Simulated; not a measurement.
The same atomization along the group Mg, Zn, Cd.

Gas-phase electronic energies from the program, PBE0-D4/def2-TZVP geometries. CCSD(T)/CBS is the MP2 limit (def2-TZVPP, def2-QZVPP) plus CCSD(T) − MP2 in def2-TZVPP, frozen cores. This one scheme is used for every species, atoms too. For atomizations the MP2-based limit and the directly extrapolated one differ by several kJ/mol either way, and by 10 to 25 for some Ge, Se and Sn compounds, so smaller differences from it don't rank the levels. No spin–orbit coupling; open shells (•) take unrestricted orbitals. Spin–orbit coupling would lower the free atoms: a little for C, O. Elements past krypton have def2 core potentials. For Cd, Mg outer-core shells are correlated without core-valence functions, so the limit isn't a true one: a few kJ/mol of doubt a bond, and 10 to 20 or more in all where bonds break to atoms. Scalar relativity is left out up to krypton. One conformer a species, not always the lowest.

Question: Order these by ΔE at CCSD(T)/CBS, lowest first. (An estimate is asked.)
A. `C[O][Mg][CH3]` → 2 C• + Mg (atom) + 6 H• + O•
B. `C[O][Cd][CH3]` → 2 C• + Cd (atom) + 6 H• + O•
C. `C[O][Zn][CH3]` → 2 C• + Zn (atom) + 6 H• + O•

Answer: B (+3316.8 kJ/mol), C (+3417.3 kJ/mol), A (+3515.0 kJ/mol).

Largest T1 diagnostic: 0.017, for Zn (atom).

Wall times of runs on species here (10 atoms): PBE0-D4/def2-TZVPP single point (3 runs), 2.1 to 9 s each; CCSD(T)/def2-TZVPP single point (2 runs), 2.7 to 3.5 min each. They ran on 2 to 4 threads of AMD EPYC 7R13 or Arm Neoverse V2 (where recorded). Some hosts were shared, and the program was a development build.
